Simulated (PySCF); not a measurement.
Where the electron goes

Species: C5H9F3N (charge +1).
Z-matrix (Å and degrees, GFN2-xTB geometry), rows numbered from 1:
```
F 
C   1  1.3341
F   2  1.3175  1  108.98
F   2  1.3403  1  106.94  3   117.66
C   2  1.5414  1  110.94  3  -123.12
N   5  1.4669  2  110.22  1   -67.37
C   6  1.5008  5  118.97  2    72.87
C   7  1.5316  6   90.18  5   134.59
C   6  1.4974  5  118.13  2   179.70
H   5  1.0945  2  108.66  1    53.67
H   5  1.0955  2  107.84  1   172.02
H   6  1.0268  5  108.29  2   -53.77
H   7  1.0882  6  113.97  5  -104.67
H   7  1.0892  6  111.02  5    19.05
H   8  1.0851  7  115.77  6  -129.42
H   8  1.0862  7  113.91  6   102.99
H   9  1.0882  6  113.95  5   104.09
H   9  1.0891  6  110.78  5   -19.93
```

Level of theory: PySCF, TDDFT PBE0/def2-SVPD, vertical, gas phase, core orbitals frozen in the response.

Frontier orbitals with the atoms that hold most of them (Löwdin shares over 4%, at most four atoms; ? is withheld):

```
orbital  ε (eV)                            atoms
 HOMO-3  -15.99   C8 18%, C5 15%, C7 14%, F1 11%
 HOMO-2  -15.43   C5 15%, C8 14%, F3 14%, C9 12%
 HOMO-1  -15.07                                ?
   HOMO  -14.88  C8 27%, H16 14%, C7 12%, C9 11%
   LUMO   -4.39                                ?
 LUMO+1   -3.53   N6 11%, C5 11%, C9 10%, H18 9%
 LUMO+2   -3.37  C8 15%, C9 14%, H18 11%, C7 10%
```

(1) Give the leading atoms of the HOMO-1.

(2) Give the leading atoms of the LUMO.

(3) The HOMO–LUMO gap is 10.49 eV. Where does the response calculation put the lowest singlet, and from which orbitals?

(4) Give energy, strength and leading configuration of S1, S2, S3 and S5, and follow the Löwdin shares of the leading atoms from the occupied to the empty orbital.

## Answers

(1) C8 (bonded to 2 C and 2 H) 25%; C7 (bonded to C, N and 2 H) 24%; C9 (bonded to C, N and 2 H) 20%; H13 (bonded to C) 8%. By element: carbon 69% or more, hydrogen 8% or more.

(2) H12 (bonded to N) 21%; N6 (bonded to 3 C and H) 12%; C9 (bonded to C, N and 2 H) 10%; C7 (bonded to C, N and 2 H) 8%. By element: hydrogen 21% or more, carbon 19% or more, nitrogen 12%.

(3) S1 is at 9.18 eV (f = 0.0026), 1.31 eV below the gap, made of HOMO→LUMO (96%). Without the coupling terms of the response equations the lowest excitation would equal the gap.

(4) 
- S1 (9.18 eV, f 0.0026), HOMO→LUMO (96%): C8 27% → at most 9%, H16 14% → at most 9%, H12 at most 12% → 21%, N6 at most 12% → 12%
- S2 (9.27 eV, f 0.024), HOMO-1→LUMO (93%): C8 25% → at most 9%, C7 24% → 8%, H12 at most 8% → 21%, N6 at most 8% → 12%
- S3 (9.77 eV, f 0.0003), HOMO-2→LUMO (95%): C5 15% → at most 9%, C8 14% → at most 9%, H12 at most 12% → 21%, N6 at most 12% → 12%
- S5 (10.02 eV, f 0.0019), HOMO-1→LUMO+1 (73%): C8 25% → at most 9%, C7 24% → at most 9%, N6 at most 8% → 11%, C5 at most 8% → 11%

Löwdin shares depend on the basis, the more so with diffuse functions.

Time: 71 s; peak memory 1.1 GiB. Hardware: an Intel Xeon Platinum 8488C with one thread, shared host.

One conformer stands for the species.
